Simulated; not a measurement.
Problem. Spin polarisation of the 4s1 shell in K. Start: [Ar] 4s(up 0.5, down 0.5); electrons of 4s are moved from spin down to spin up, other shells keep equal spins. Calculated with a radial shooting solver on a logarithmic mesh with Libxc functionals: non-relativistic Kohn-Sham, PBEsol, spin-polarised, spherical densities, point nucleus. Estimate the energy gained and the exchange splitting at a moment of 0.75 Bohr magnetons.

Solution. At moment 0.75 the spin-polarisation energy is -0.098 eV and the 4s exchange splitting 0.510 eV, that is 0.680 eV per Bohr magneton; E = -I m^2/4 would give I = 0.694 eV.

Run times: two timed runs behind this needed 0.13 s of wall time each, on one thread (processor not recorded).
